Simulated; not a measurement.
Pa11+, 80 electrons, occupied as [Hg] (the NIST ground configuration). Method: Dirac Kohn-Sham, PBE, spin-unpolarised, spherical densities, finite nucleus; Fermi nuclear charge, rms radius 5.6995 fm; computed with a radial shooting solver on a logarithmic mesh with Libxc functionals.

Radial electron density D(r) = 4 pi r^2 rho(r):

| r (bohr) | D(r) (e/bohr) |
|---|---|
| 0.0008425 | 17.18 |
| 0.001124 | 25.21 |
| 0.001487 | 35.96 |
| 0.001967 | 50.14 |
| 0.002624 | 68.49 |
| 0.003472 | 89.26 |
| 0.00463 | 111.3 |
| 0.006127 | 129.5 |
| 0.008171 | 139.6 |
| 0.01081 | 138.0 |
| 0.01431 | 128.5 |
| 0.01908 | 123.2 |
| 0.02525 | 136.2 |
| 0.03367 | 163.7 |
| 0.04455 | 175.4 |
| 0.05942 | 155.3 |
| 0.07862 | 142.0 |
| 0.104 | 163.5 |
| 0.1387 | 159.9 |
| 0.1836 | 113.1 |
| 0.2448 | 110.5 |
| 0.324 | 118.2 |
| 0.4321 | 71.59 |
| 0.5717 | 40.90 |
| 0.7564 | 33.67 |
| 1.009 | 18.97 |
| 1.335 | 6.765 |
| 1.78 | 1.446 |
| 2.356 | 0.1387 |
| 3.142 | 0.003000 |

D(r) has 4 maxima, at r = 0.00899, 0.0428, 0.119, 0.297 bohr, and minima at 0.0183, 0.0755, 0.212 bohr, inside which lie 2.06, 10.92, 30.11 electrons.

Run time: the run behind this needed 0.17 s on one thread (processor not recorded).
